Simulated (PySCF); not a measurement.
Fm⁹⁷⁺: ionisation energy

Fm⁹⁷⁺ [He] 2s1 (2S) → Fm⁹⁸⁺ 1s2 (1S), as a difference of total energies. Computed with PySCF 2.14 in an uncontracted even-tempered set (17 s from 95 bohr⁻², ratio 2.2; 8 p from 140 bohr⁻², ratio 2.4; 5 d from 430 bohr⁻², ratio 2.4; 5 f from 650 bohr⁻², ratio 2.4; 4 g from 970 bohr⁻², ratio 2.4), with the spin-free X2C one-electron Hamiltonian (Gaussian nucleus). Correlated levels: nothing frozen; virtual orbitals above 40 to 60 times the deepest correlated orbital energy dropped. The calculations carry no spin-orbit coupling.

```csv
method,ionisation energy (eV),difference from reference (eV)
UHF,40561.1,+78.9
LDA,40537.6,+55.4
PBE,40578.3,+96.1
PBE0,40574.0,+91.8
r2SCAN,40558.4,+76.2
B2PLYP,40569.6,+87.4
BHandHLYP,40570.3,+88.1
MP2 (all electrons),40561.5,+79.3
SCS-MP2 (all electrons),40561.5,+79.3
```

Reference: 40482.2 ± 1.1 eV (theoretical estimate listed by NIST; NIST Atomic Spectra Database, ionization energies).

For this ion Breit and QED terms and the two-electron picture change, all absent here, outweigh the differences among the correlated methods.
